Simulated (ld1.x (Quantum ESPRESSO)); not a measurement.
## PBE TM dataset for fermium (Fm), scalar-relativistic all-electron reference.

ld1.x (Quantum ESPRESSO) 7.5 input, shortened:

```
&input
   title='Fm', zed=100., rel=1, dft='PBE', iswitch=3,
   config='[Rn] 5f11 6d1 7s1 7p0'
 /
 &inputp
   pseudotype=2, tm=.true., lloc=-2, rcloc=2.75,
   nlcc=.false.
 /
3
6S  1  0   2.00   0.00  1.90  1.90  0.0
6P  2  1   6.00   0.00  1.80  1.80  0.0
6D  3  2   1.00   0.00  3.10  3.10  0.0
 &test
   configts(1)='6s2 6p6 6d1 7s1 7p0'
 /
```

Occupied shells without a wave of their own: 7s. They enter only through the test configuration that unscreens the potential.

Poles of the logarithmic derivatives, all-electron (AE) and pseudo (PS). s: poles at -5.2, 0.4 (AE) and -5.2, 0.6 (PS) Ry. p: poles at -2.5, 1.9 (AE) and -2.5, 2.1 (PS) Ry. d: poles at -0.1, 4.1 (AE) and -0.1, 4.3 (PS) Ry. Test radius 3.37 bohr.

* Cutoffs needed: 55 Ry and 80 Ry (the cutoffs (Ry, on a coarse ladder) from which the occupation-weighted sum of valence levels, in a spherical-Bessel basis at the reference potential, stays within 10 and 1 mRy of its value at 400 Ry)
* Ghost test: no extra level below or beside the all-electron valence levels (s, p, d, f tested) (spherical-Bessel basis up to 400 Ry, 20 bohr box)
* Largest excitation error: +1113 meV (all-electron minus pseudo) for 6s2 6p6 6d0 7s0 7p0, out of 7 test configurations

Timing: the run behind this took 3.7 s (wall time) on one thread (processor not recorded).
